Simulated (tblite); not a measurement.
Torsional barriers computed with GFN2-xTB (tblite), climbing-image nudged elastic band, gas phase; electronic energies of the top image counted from the start geometry. The bands met a force threshold of 0.05 eV/Å; their tops weren't refined or checked by frequencies and can lie a kcal/mol or more above the method's true saddle points. Atom numbers follow the mapped SMILES.

Question: Rank the forward barriers of these bands, lowest first.
A. `[CH3:1][CH2:2][O:3][CH2:4][CH2:5][CH2:6][F:7]`: C4–C5–C6–F7 from -69° to 70°
B. `[CH3:1][O:2][CH2:3][CH2:4][CH:5]([F:6])[F:7]`: C4–C3–O2–C1 from 179° to -75°
C. `[CH3:1][CH2:2][C@H:3]([CH3:4])[Cl:5]`: C1–C2–C3–C4 from -176° to -68°

Answer: B (1.7 kcal/mol), C (2.4 kcal/mol), A (5.1 kcal/mol).

| SMILES | ends of the turned bond | barrier (kcal/mol) | end above start (kcal/mol) | dihedral at top (°) | bond at start (Å) | bond at top (Å) | Eyring rate at 298 K (s⁻¹) |
| --- | --- | --- | --- | --- | --- | --- | --- |
| COCCC(F)F | sp3 carbon bound to oxygen / ether oxygen | 1.7 | 0.1 | -128 | 1.409 | 1.415 | 3 × 10^11 |
| CC[C@H](C)Cl | chain CH2 carbon / sp3 C–Cl carbon | 2.4 | 0.3 | -122 | 1.524 | 1.535 | 1 × 10^11 |
| CCOCCCF | chain CH2 carbon / sp3 C–F carbon | 5.1 | 2.7 | -2 | 1.521 | 1.540 | 1 × 10^9 |

Rates take the electronic barrier for the free energy of activation. GFN2-xTB barriers can miss by several kcal/mol, and conformer orders can be wrong, so the ranking may change at better levels.

Run times: 3 timed runs behind this (inputs of 14 to 18 atoms) needed 1.8 to 5.8 s of wall time each, on one thread of Arm Neoverse V1 (where recorded). Some hosts were shared, so the times are rough.
